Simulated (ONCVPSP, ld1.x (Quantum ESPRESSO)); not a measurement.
**Pseudopotentials across the periodic table**

Generated with ld1.x 7.5 (TM, RRKJ, ultrasoft, PAW), atompaw 4.2 or ONCVPSP 4.0.1. The cutoff is in Ry: for ld1.x and atompaw files where the sum of valence levels is converged to 10 mRy in a Bessel basis, for ONCV files where the hardest occupied wave has 1 mHa per electron of residual kinetic energy. The error is the largest all-electron minus pseudo excitation energy over each file’s own four to seven test configurations (ionisations up to +4, promotions, holes and added fractions of an electron), all of which were solved. The labels leave out finer settings (local radius, basis sizes, second energies), which also bear on the numbers. Spin-polarised tests are not counted. The rows are a selection from randomly drawn settings: files with unsolved tests, undetermined cutoffs or missed reference levels are left out.

A true bound ghost makes a file unfit for plane-wave use even where its test errors are small: the radial tests pick states by their node count and pass the ghost by.

```csv
element,potential,cutoff (Ry),largest error (meV),bound ghosts
Mo,"ONCV, PBE, scalar-relativistic, rc 1.60/1.90/2.55 (spd), local smoothed, core correction yes, reference 4s2 4p6 4d5 5s1, qcut 6.8/5.6/6.5, projectors 2/1/2",36,+40,none
Pd,"ONCV, PBE, scalar-relativistic, rc 1.00/1.10/1.95 (spd), local smoothed, core correction yes, reference 4s2 4p6 4d9, qcut 5.3/8.1/9.6, projectors 2/2/2",300,-64,none
Pd,"ONCV, PBE, scalar-relativistic, rc 1.80/1.55/2.00 (spd), local smoothed, core correction no, reference 4s2 4p6 4d9 5s1, qcut 6.3/10.3/7.2, projectors 2/2/2",51,-156,none
I,"ONCV, LDA (Perdew-Wang 92), scalar-relativistic, rc 1.30/1.30/1.30 (spd), local smoothed, core correction yes, reference 4s2 4p6 4d10 5s2 5p4, qcut 8.1/13/12.4, projectors 2/2/2",106,-21,none
W,"ONCV, revPBE, scalar-relativistic, rc 1.40/1.15/2.00/0.75 (spdf), local smoothed, core correction yes, reference 4f14 5s2 5p6 5d4 6s2, qcut 7.3/6.6/7/17.5, projectors 2/2/1/2",912,-12,"s, p"
Pt,"ultrasoft, PBE, scalar-relativistic, rc 1.50/1.65/1.25 (spd), local smoothed, core correction no, reference 5s2 5p6 5d9 6s1 6p0",70,+28,none
Au,"ONCV, PBE, scalar-relativistic, rc 1.30/1.75/1.75 (spd), local smoothed, core correction yes, reference 5s2 5p6 5d10 6s1, qcut 9.2/9.5/8, projectors 2/2/2",68,-14,none
Es,"ONCV, PBEsol, scalar-relativistic, rc 1.90/2.25/3.50 (spd), local smoothed, core correction yes, reference 6s2 6p6 6d1 7s0.5, qcut 6.2/7/3.9, projectors 2/1/1",30,+29,none
```

Question: Fill in the row for Rb: ONCV, PBE, fully relativistic, rc 4.40/1.90/4.00 (spd), local smoothed, core correction yes, reference 4p6 4d1, qcut 1.3/7.9/2.1, projectors 3/2/2.

Answer: cutoff 34 Ry, largest error +9.8 meV, bound ghosts: none.

Question: Fill in the row for Zr: ONCV, PBE, scalar-relativistic, rc 2.20/1.40/2.85 (spd), local smoothed, core correction yes, reference 4s2 4p6 4d2 5s1.5, qcut 5.8/7.1/4.3, projectors 2/3/3.

Answer: cutoff 48 Ry, largest error -14 meV, bound ghosts: none.

Cost: 10 timed runs behind this needed 2.8 to 8.2 s of wall time each (median 3.8 s), on one thread (processor not recorded).
